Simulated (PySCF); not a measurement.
C2H5BrSi.
Structure used (GFN2-xTB), in Å, numbered top down from 1:
```
atom  x, y, z in Å
Br1    2.6560   -0.0618   -1.0187
Si2    0.9924    0.0150    0.4510
C3    -0.6176   -0.7740   -0.0901
C4    -0.6099    0.7730   -0.1536
H5     1.5123    0.0701    1.7933
H6    -1.2842   -1.2095    0.6403
H7    -0.6872   -1.2841   -1.0413
H8    -1.2739    1.2725    0.5371
H9    -0.6744    1.2048   -1.1432
```

The closed-shell SCF was solved with PySCF and density fitting under several settings on one GFN2-xTB geometry (grid level 2 and gas phase unless stated).

| settings | basis functions | SCF cycles | E (Eh) | HOMO (eV) | LUMO (eV) | dipole (D) |
| --- | --- | --- | --- | --- | --- | --- |
| PBE0/pcSseg-1 | 124 | 11 | -2942.0615 | -7.01 | 0.05 | 1.61 |
| PBE0/def2-SVPD | 145 | 11 | -2941.9061 | -7.00 | -0.24 | 1.59 |
| OLYP/Sadlej pVTZ | 189 | 12 | -2943.5500 | -5.74 | -1.05 | 1.51 |
| PBE/pcSseg-1 | 124 | 13 | -2941.9420 | -5.86 | -0.87 | 1.51 |
| wB97X-D/STO-3G, damping 0.2 at the start, DIIS from the seventh cycle | 42 | 10 | -2910.4839 | -6.45 | 5.85 | 1.83 |

Problem. Estimate the rows for these settings: (1) PBE0/def2-SVP; (2) CAM-B3LYP/pcSseg-1, start guess huckel.

Solution. 
```csv
settings,basis functions,SCF cycles,E (Eh),HOMO (eV),LUMO (eV),dipole (D)
PBE0/def2-SVP,103,11,-2941.8965,-6.93,0.21,1.55
"CAM-B3LYP/pcSseg-1, start guess huckel",124,11,-2942.6649,-8.28,1.20,1.55
```

Problem. Over all rows, what range does the HOMO–LUMO gap span?

Solution. From 4.69 eV (OLYP/Sadlej pVTZ) to 12.30 eV (wB97X-D/STO-3G, damping 0.2 at the start, DIIS from the seventh cycle). The functional of the narrowest has no exact exchange, that of the widest range-separated exact exchange.

Problem. And the dipole moment?

Solution. From 1.51 D to 1.83 D; the largest is 1.21 times the smallest, and the median is 1.55 D.

Problem. Compare two rows with the functional PBE0: PBE0/def2-SVP and PBE0/def2-SVPD. Which energy is lower, and by how much?

Solution. PBE0/def2-SVPD (145 functions) lies 0.0096 Eh or 6.0 kcal/mol below PBE0/def2-SVP (103 functions).

wB97X-D ran without the empirical dispersion term, which would shift the total energy alone. Cycle counts include a coarse-grid stage where the run had one.

Time and hardware: 7 timed runs behind this (inputs of 9 atoms) took 4.1 to 40 s of wall time each (median 18 s), on one thread of Arm Neoverse N1. For example: PBE0/def2-SVP NMR shielding, 10 s; CAM-B3LYP/pcSseg-1 NMR shielding, 18 s; PBE/pcSseg-1 NMR shielding, 18 s; PBE0/pcSseg-1 NMR shielding, 21 s; TDDFT PBE0/def2-SVPD, 23 s. The times give a sense of scale, and aren't a controlled comparison. The hosts were shared with other jobs, which can slow a run.
